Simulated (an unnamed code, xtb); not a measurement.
## Ranking isomers of C3H7ClGeO

5 gas-phase structures of C3H7ClGeO, from a drawn sample of its isomers (lower ones may exist). Each was relaxed with GFN2-xTB; where two conformers were screened, the lower at r2SCAN-D4/def2-SVP is listed:

A. `Cl[CH2][Ge@@H]1[CH2]C[O]1`, a singlet
B. `O=C[C@H]([GeH3])CCl`, a singlet
C. `C[C](=O)[GeH2][CH2]Cl`, a singlet
D. `C[O][GeH2]/[CH]=C\Cl`, a singlet
E. `ClC/C=C\[O][GeH3]`, a singlet

Which do you expect lowest at r2SCAN-D4/def2-SVP, and how would the others follow?

Calculated order at r2SCAN-D4/def2-SVP: C (0.0), A (0.1), B (2.9), E (3.1), D (7.2) kcal/mol. Less than 1 kcal/mol parts C and A; B and E, so the order within those pairs means little. CCSD(T)/def2-SVP + ΔMP2/def2-TZVPP after further relaxation puts A lowest instead.

Energies above the lowest of each column, in kcal/mol; the last columns are at PBE0-D3(BJ)/def2-SVP geometries:

```
structure  GFN2-xTB  HF/STO-3G  r2SCAN-D4/def2-SVP  PBE0-D3(BJ)/def2-SVP  CCSD(T)/def2-SVP + ΔMP2/def2-TZVPP
        C      16.7       13.8                 0.0                   2.9                                 6.1
        A       9.1        0.0                 0.1                   0.0                                 0.0
        B      10.5       22.1                 2.9                   2.6                                 6.9
        E       0.0       19.9                 3.1                   6.0                                 7.6
        D       8.6       26.2                 7.2                   8.9                                 7.5
```

CCSD(T)/def2-SVP + ΔMP2/def2-TZVPP puts A lowest; GFN2-xTB picks E. CCSD(T)/def2-SVP + ΔMP2/def2-TZVPP orders those it was run on as A (0.0), C (6.1), B (6.9), D (7.5), E (7.6) kcal/mol. Less than 1 kcal/mol parts C and B; B and D; D and E, so the order within those pairs means little. Some further structures that were screened fall inside this span and aren't listed. Flexible structures stand in one conformer each, not always the lowest. The ΔMP2 step shifts differences by up to 9.4 kcal/mol, which makes them less sure. ΔMP2 is the change of the MP2 energy from the smaller to the larger basis.

Over these structures GFN2-xTB departs from r2SCAN-D4/def2-SVP by 5.7 kcal/mol on average once a common shift is removed. The r2SCAN-D4/def2-SVP energy: about 3 s on a shared host (unnamed code, xtb 6.7.1).

Hardware used for the timed runs behind this: 2 threads of Intel Xeon at 2.7 GHz. The machines were shared, and the unnamed code was a development build.
